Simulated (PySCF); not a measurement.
Electron correlation in Bk⁷⁹⁺ (berkelium, charge +79)

[Ar], closed-shell 1S. All numbers are calculated (PySCF 2.14, scalar relativity by spin-free X2C-1e, in an even-tempered Gaussian basis (16 s from 29 bohr⁻², ratio 2.5; 13 p from 37 bohr⁻², ratio 2.5; 4 d from 150 bohr⁻², ratio 2.7; 4 f from 220 bohr⁻², ratio 2.7)). Frozen: 1s2; 16 electrons correlated; the 18 highest virtual orbitals of each spin left out.

```json
{"level": "CCSD", "correlation energy (mhartree)": "-761.70"}
{"level": "(T)", "correlation energy (mhartree)": "-0.38"}
{"level": "CCSD(T)", "correlation energy (mhartree)": "-762.08"}
```

Diagnostics: T1 = 8.5e-05, D1 = 0.0002, largest double amplitude 0.008.

Cost of the coupled-cluster step: about 9 core-seconds, for 16 correlated electrons.

Iterations:

```
CC2 = 0
CCSD nocc = 8, nmo = 84
frozen orbitals [0, 85, 86, 87, 88, 89, 90, 91, 92, 93, 94, 95, 96, 97, 98, 99, 100, 101, 102]
max_cycle = 100
direct = 0
conv_tol = 1e-08
conv_tol_normt = 1e-06
diis_space = 8
diis_start_cycle = 0
Init t2, MP2 energy = -24145.9789428036  E_corr(MP2) -0.756161673592206
Init E_corr(CCSD) = -0.756161673592202
cycle = 1  E_corr(CCSD) = -0.761155843176557  dE = -0.00499416958  norm(t1,t2) = 0.00135358
cycle = 2  E_corr(CCSD) = -0.761665431107573  dE = -0.000509587931  norm(t1,t2) = 0.00011864
cycle = 3  E_corr(CCSD) = -0.761702788537239  dE = -3.73574297e-05  norm(t1,t2) = 1.07936e-05
cycle = 4  E_corr(CCSD) = -0.761702530111379  dE = 2.5842586e-07  norm(t1,t2) = 1.43198e-07
cycle = 5  E_corr(CCSD) = -0.761702522785696  dE = 7.32568362e-09  norm(t1,t2) = 2.35963e-09
CCSD converged
E(CCSD) = -24145.98448365274  E_corr = -0.7617025227856957
CCSD(T) correction = -0.000380654612725587
```

At this charge the one-electron X2C treatment keeps the bare 1/r₁₂, with no two-electron picture change or Breit term. The effect here is smaller than on the frozen 1s shell; and a scalar Hamiltonian misses the large spin-orbit splitting of the p shells, which matters for ns² → np² pairs.
